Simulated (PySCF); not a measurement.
**How methods differ on the ionisation energy of Sg⁶⁴⁺**

Sg⁶⁴⁺ [Kr] 4d6 [4d3/2^4 4d5/2^2, M_J = 4] → Sg⁶⁵⁺ [Kr] 4d5 [4d3/2^4 4d5/2^1, M_J = 5/2], as a difference of total energies. Computed with PySCF 2.14 in an even-tempered Gaussian basis (15 s from 12 bohr⁻², ratio 2.8; 14 p from 16 bohr⁻², ratio 2.8; 9 d from 16 bohr⁻², ratio 2.8; 3 f from 61 bohr⁻², ratio 3), with the two-component X2C-1e Hamiltonian. Correlated levels: [Ar] 3d10 frozen; the 86 highest virtual spinors dropped. "Screened" scales the spin-orbit matrix elements by Boettger's factors to mimic the two-electron term; Breit and QED terms are absent.

| method | ionisation energy (eV) |
| --- | --- |
| GHF (spin-free) | 4487.8 |
| GMP2 (spin-free) | 4488.1 |
| GHF (screened spin-orbit) | 4447.7 |
| GMP2 (screened spin-orbit) | 4447.3 |

Breit and QED terms and the two-electron picture change are absent.

The spin-free rows relax to the high-spin LS determinant and lack the spin-orbit shift.

The labels give the starting determinants; with spin-orbit coupling the two ends relaxed to ⟨J²⟩ = 20.00, ⟨L²⟩ = 14.32, ⟨S²⟩ = 2.99 and ⟨J²⟩ = 8.75, ⟨L²⟩ = 7.66, ⟨S²⟩ = 2.91.

For comparison: 4450 ± 24 eV (theoretical estimate listed by NIST; NIST Atomic Spectra Database, ionization energies).
